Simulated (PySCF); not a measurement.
A PySCF script (with the pyscf-properties extension) for the NMR shieldings of `CC(C)[SiH2]CC[SiH3]`, C₅H₁₆Si₂, on a PBE0-D3(BJ)/def2-SVP geometry:

```python
import basis_set_exchange as bse
import numpy as np
from pyscf import gto, scf
from pyscf.prop import nmr

atoms = """
C    -3.175218   -0.570676   -0.417047
C    -1.766692   -0.235446    0.070578
C    -1.787471    0.480847    1.419665
Si   -0.808111    0.753016   -1.234282
C     0.943248    1.164552   -0.652249
C     1.771172   -0.068379   -0.268387
Si    3.529269    0.342578    0.282100
H    -3.162501   -1.124242   -1.369423
H    -3.772405    0.342953   -0.574781
H    -3.715698   -1.189060    0.319509
H    -1.210346   -1.184843    0.189117
H    -0.774507    0.675523    1.806196
H    -2.320247   -0.115860    2.179491
H    -2.305710    1.452238    1.349263
H    -1.548513    2.021684   -1.541437
H    -0.727981   -0.055463   -2.496137
H     1.442794    1.733412   -1.456319
H     0.869081    1.865219    0.198634
H     1.284823   -0.630461    0.548499
H     1.834509   -0.774146   -1.116011
H     4.262577    1.050927   -0.813633
H     4.288804   -0.896032    0.641080
H     3.494631    1.242782    1.478221
"""
names = dict.fromkeys(["C", "Si", "H"], "pcSseg-1")
basis = {el: gto.basis.parse(bse.get_basis(n, elements=[el], fmt="nwchem")) for el, n in names.items()}
mol = gto.M(atom=atoms, basis=basis, charge=0, verbose=0)
mf = scf.RHF(mol)
mf.conv_tol = 1e-9
mf.kernel()

calc = nmr.RHF(mf)   # GIAO
C = mf.mo_coeff
Co = C[:, mf.mo_occ > 0]
resp = mf.gen_response(singlet=True, hermi=2)
def vind(x):   # induced exchange potential for any number of trial vectors
    d = np.einsum("pi,xij,qj->xpq", C, 2 * x.reshape(-1, C.shape[1], Co.shape[1]), Co, optimize=True)
    return np.einsum("xpq,pi,qj->xij", resp(d - d.transpose(0, 2, 1)), C, Co, optimize=True).ravel()
mo1, _ = nmr.rhf.solve_mo1(calc, with_cphf=vind)
sigma = calc.kernel(mo1)
for i, s in enumerate(sigma):   # ppm
    print("%2d %-2s %9.2f" % (i, mol.atom_pure_symbol(i), np.trace(s) / 3))
```

**Question.** What are the results?

**Answer.** 
```
 0 C     172.36
 1 C     185.31
 2 C     173.32
 3 Si    409.84
 4 C     187.79
 5 C     189.84
 6 Si    445.38
 7 H      30.52
 8 H      30.87
 9 H      30.45
10 H      31.23
11 H      30.64
12 H      30.49
13 H      30.97
14 H      28.12
15 H      28.02
16 H      31.43
17 H      31.34
18 H      31.42
19 H      31.42
20 H      28.04
21 H      27.90
22 H      28.04
```

These numbers come from an equivalent density-fitted implementation of the same equations, which agrees with the script to about 0.01 ppm for H and up to a few tenths of a ppm for heavy atoms, so last digits may differ.

**Question.** Turn these shieldings into chemical shifts. References, each an isolated molecule treated in the same way: $^{13}$C (σ = 190.85 ppm), $^{29}$Si (σ = 393.43 ppm), $^{1}$H (σ = 31.69 ppm) vs TMS.

**Answer.** Averaging equivalent atoms: C 0/2: 18.0; C 1: 5.5; C 4: 3.1; C 5: 1.0; Si 3: -16.4; Si 6: -52.0; H 20/21/22: 3.69; H 14/15: 3.61; H 7/8/9/11/12/13: 1.03; H 10: 0.46; H 16/17: 0.30; H 18/19: 0.27 ppm. 

Size and cost of the density-fitted run: 213 basis functions, 29 s wall time on 1 thread of an Intel Xeon, shared host; peak memory 1.1 GiB.
